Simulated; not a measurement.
Stepwise reaction of `C[O][Ga]([SH])[O]C` with hydrogen fluoride, as a gas-phase model of exchange steps in deposition or etching. ΔE in kJ/mol.

Calculated with an electronic-structure code (gas phase, PBE0-D4/def2-TZVP geometries, no zero-point term in ΔE). CCSD(T)/CBS is the MP2 limit (def2-TZVPP, def2-QZVPP) plus CCSD(T) − MP2 in def2-TZVPP, frozen cores. This one scheme is used for every species. DFT in def2-TZVPP. B3LYP here is the variant with VWN-RPA as its local correlation; programs differ in this. For Ga outer-core shells are correlated without core-valence functions, which leaves a few kJ/mol of doubt a bond. Scalar relativity is left out up to krypton. Each species was taken in one conformer, which may not be the lowest.

```tsv
step	reaction	PBE-D4	B3LYP-D4	ωB97M-V	CCSD(T)/CBS
1	`C[O][Ga]([SH])[O]C` + H–F → `C[O][Ga]([F])[SH]` + CH₃OH	-32.4	-32.9	-35.5	-25.6
2	`C[O][Ga]([F])[SH]` + H–F → `[F][Ga]([F])[SH]` + CH₃OH	-26.2	-26.5	-28.8	-18.8
```

By hand: ΔE of the 2 steps together at CCSD(T)/CBS.

(-25.6) + (-18.8) = -44.4 kJ/mol, or -22.2 kJ/mol a step.

In ΔE each step is higher than the one before. All are downhill at CCSD(T)/CBS. PBE-D4 differs from CCSD(T)/CBS by -7.4 to -6.8 kJ/mol a step. Isolated molecules leave out the surface, adducts and barriers. Largest T1 diagnostic: 0.014.

Wall-clock times of runs on species here (2 to 13 atoms): PBE-D4/def2-TZVPP single point (5 runs), 0.2 to 3.4 s each on 2 threads, plus one NVIDIA H100 GPU for one of the runs; CCSD(T)/def2-QZVPP single point (2 runs), 0.75 to 87 s each on 2 threads. The processor was AMD EPYC 7R13 (where recorded). Some hosts and some GPUs were shared, and the program was a development build.
